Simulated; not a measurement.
Results of a calculation; reference values are marked as such.
The actinium ion Ac67+, 22 electrons, occupied as [Ar] 3d4. Code: a radial shooting solver on a logarithmic mesh with Libxc functionals. Model: Dirac Kohn-Sham, PBE, spin-unpolarised, spherical densities, finite nucleus; open shells fill j = l - 1/2 first; Fermi nuclear charge, rms radius 5.6697 fm.

Radial electron density D(r) = 4 pi r^2 rho(r):

```
   r/bohr * D(r) (the largest magnitude, 161, reaches the edge; | marks zero)
  0.00108 |      *
 0.001198 |       *
  0.00134 |         *
 0.001487 |          *
 0.001663 |            *
 0.001845 |             *
 0.002064 |               *
  0.00229 |                 *
 0.002562 |                    *
 0.002842 |                      *
 0.003179 |                         *
 0.003528 |                            *
 0.003946 |                              *
 0.004378 |                                 *
 0.004897 |                                    *
 0.005434 |                                      *
 0.006078 |                                         *
 0.006744 |                                          *
 0.007543 |                                            *
  0.00837 |                                             *
 0.009362 |                                             *
  0.01039 |                                             *
  0.01162 |                                            *
  0.01289 |                                           *
  0.01442 |                                         *
    0.016 |                                        *
   0.0179 |                                       *
  0.01986 |                                       *
  0.02221 |                                        *
  0.02465 |                                          *
  0.02757 |                                            *
  0.03059 |                                                *
  0.03421 |                                                   *
  0.03796 |                                                     *
  0.04246 |                                                      *
  0.04712 |                                                     *
   0.0527 |                                                  *
  0.05848 |                                             *
  0.06541 |                                       *
  0.07258 |                                  *
  0.08118 |                               *
  0.09007 |                              *
   0.1007 |                               *
   0.1118 |                                *
    0.125 |                                 *
   0.1387 |                                *
   0.1552 |                             *
   0.1722 |                       *
   0.1926 |                *
   0.2137 |          *
    0.239 |     *
   0.2652 |  *
   0.2967 |*
   0.3292 *
   0.3682 *
   0.4086 *
    0.457 *
   0.5071 *
```

D(r) has 3 maxima, at r = 0.00936, 0.0421, 0.126 bohr, and minima at 0.0192, 0.0908 bohr, inside which lie 2.07, 11.14 electrons.

The run behind this took 0.07 s of wall time on one thread (processor not recorded).
